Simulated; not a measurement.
Si₆C₃, relaxed as a singlet with RKS B3LYP-D4/def2-SVP, starting from the GFN1-xTB geometry. Force threshold 0.02 eV/Å.

The restricted singlet is unstable towards broken spin symmetry in Hartree–Fock (as tested in another run); at B3LYP-D4/def2-SVP this wasn't settled. The structure comes from a short search, and lower isomers may exist.

Start:

```xyz
9

Si    0.8782    1.2692    1.4553
Si   -0.5013    1.2627   -1.8079
Si    0.4205   -2.1704   -0.5684
Si    1.3603   -1.1174    1.3126
Si   -1.5255   -0.8567   -0.9219
Si   -1.3561    1.1987    0.5785
C     0.4660   -0.2253   -0.3871
C    -0.4672   -0.6554    0.7753
C     0.7251    1.2945   -0.4364
```

```
step  energy (eV)  largest force component (eV/Å)  SCF passes
   1  -50354.8952                           1.411          20
   2  -50355.2956                           1.034          24
   3  -50355.6580                           0.484          27
   4  -50355.9439                           1.009          27
   5  -50356.0684                           0.542          28
   6  -50356.1346                           0.377          24
   7  -50356.1346                           0.517          23
   8  -50356.1586                           0.114          23
   9  -50356.1606                           0.042          24
  10  -50356.1621                           0.046          23
  11  -50356.1628                           0.054          24
  12  -50356.1634                           0.030          23
  13  -50356.1634                           0.026          24
  14  -50356.1635                           0.009          19
```

Force components are those of the run's own axes.

End:

```xyz
9

Si    1.416    1.481    1.137
Si   -0.790    1.434   -1.676
Si    0.879   -2.035   -0.661
Si    0.732   -1.192    1.681
Si   -1.446   -1.234   -1.079
Si   -1.112    1.436    0.848
C     0.446   -0.247   -0.347
C    -0.704   -0.879    0.570
C     0.578    1.236   -0.474
```

Bonds lost: Si1–Si4, Si2–Si5, Si5–Si6, Si6–C8 (atoms count from 1).

No frequencies were taken in this run, so the end may be a saddle point.

Hardware: 4 threads of Arm Neoverse V1 on a shared host. Wall time 55 s.
